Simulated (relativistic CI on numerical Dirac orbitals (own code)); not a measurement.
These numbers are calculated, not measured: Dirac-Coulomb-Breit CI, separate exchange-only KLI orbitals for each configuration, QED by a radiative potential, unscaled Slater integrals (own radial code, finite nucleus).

CI space (outside the closed core [Ar]): 3d10.4s2, 3d10.4s.4p, 3d10.4p2, 3d10.4s.4d, 3d10.4s.4f, 3d10.4d2, 3d10.4p.4d, 3d10.4f2, 3d10.4p.4f, 3d10.4d.4f, 3d10.4s.5s, 3d10.4s.5p, 3d10.4s.5d, 3d10.4s.5f, 3d10.4s.5g, 3d10.4s.6s, 3d10.4s.6p, 3d10.4s.6d, 3d10.4s.6f, 3d9.4s2.4p, 3d10.4s.7s, 3d9.4s2.4d, 3d9.4s2.4f, 3d9.4s2.5s, 3d9.4s2.5p, 3d9.4s2.5d. Double excitations out of closed p, d and f shells are left out; levels of such configurations are missing from the list, as are those of other unlisted configurations, and high levels can miss mixing partners. These lack a partner that the ground configuration has and come out too high: 3d9.4s2.4p, 3d9.4s2.4d, 3d9.4s2.4f, 3d9.4s2.5s, 3d9.4s2.5p.

At this charge energies of transitions that change n are usually good to better than 1 %, and those within a shell (Δn = 0) to a few per cent.

Outline of the computed level scheme of At LVI. Lowest level of each configuration: 3d10.4s2 1S_0 at 0.00 eV; 3d10.4s.4p 3P°_0 at 112.10 eV; 3d10.4p2 3P_0 at 256.25 eV; 3d10.4s.4d 3D_1 at 519.50 eV; 3d10.4p.4d 3F°_2 at 637.45 eV; 3d10.4s.4f 3F°_2 at 769.41 eV; 3d10.4p.4f 3G_3 at 893.47 eV; 3d10.4d2 3F_2 at 1047.81 eV.

Some strong electric-dipole decays among the lowest 45 levels: 3d10.4d2 3P_0 → 3d10.4p.4d 3D°_1 (4.5e+12 s⁻¹); 3d10.4p.4d 3D°_1 → 3d10.4p2 3P_0 (3.1e+12 s⁻¹); 3d10.4p2 1S_0 → 3d10.4s.4p 1P°_1 (2.8e+12 s⁻¹); 3d10.4s.4d 3D_2 → 3d10.4s.4p 3P°_1 (2.8e+12 s⁻¹); 3d10.4d2 3F_2 → 3d10.4p.4d 3D°_1 (2.3e+12 s⁻¹); 3d10.4d2 3P_1 → 3d10.4p.4d 3P°_2 (2.3e+12 s⁻¹); 3d10.4d2 3F_2 → 3d10.4p.4d 3F°_2 (2.2e+12 s⁻¹); 3d10.4p.4d 3F°_3 → 3d10.4s.4d 3D_2 (2.1e+12 s⁻¹).

LS names give the leading component of a level, which can be under half, so a name can repeat, a term be missing and a line seem to break the LS rules.

The run behind this took 2.8 s of wall time on one thread of Intel Xeon Platinum 8259CL (Skylake/Cascade Lake). The host was shared, so the time is rough.
